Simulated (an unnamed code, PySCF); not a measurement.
Singlet and triplet states: B-XY, Y = amino. Isolated molecules, 0 K electronic values unless said otherwise. Strings in code marks are SMILES.

Quantity: adiabatic spin-state energy, in eV. Coupled cluster starts from unrestricted HF for open shells and from restricted HF for singlets. Levels without diffuse functions put anions too high. Where an anion's outer electron is barely bound or unbound, its energy also hangs on which diffuse functions are used. For `N[B-]N` the two PBE levels, which differ in basis and code, give 0.87 and 0.44 eV, so its values hold only for the stated basis and code and are not converged spin gaps.

Level 1: LDA/aug-cc-pVTZ // PBE0-D3(BJ)/def2-TZVPD (unnamed code)
Level 2: PBE-D3(BJ)/def2-TZVPD // PBE0-D3(BJ)/def2-TZVPD (PySCF)
Level 3: PBE/aug-cc-pVTZ // PBE0-D3(BJ)/def2-TZVPD (unnamed code)
Level 4: B3LYP/6-311+G** // PBE0-D3(BJ)/def2-TZVPD (PySCF)

```tsv
species	level 2	level 3	level 4
`N[B-]N`: multiplicity 3 minus multiplicity 1	0.87	0.44	0.92
`B[B-]N`: multiplicity 3 minus multiplicity 1	0.87	0.91	1.00
`[C-]#[N+][B-]N`: multiplicity 3 minus multiplicity 1	1.01	1.00	1.14
```

What does level 1 give for each?


- `N[B-]N`: multiplicity 3 minus multiplicity 1: 0.65
- `B[B-]N`: multiplicity 3 minus multiplicity 1: 1.14
- `[C-]#[N+][B-]N`: multiplicity 3 minus multiplicity 1: 1.16
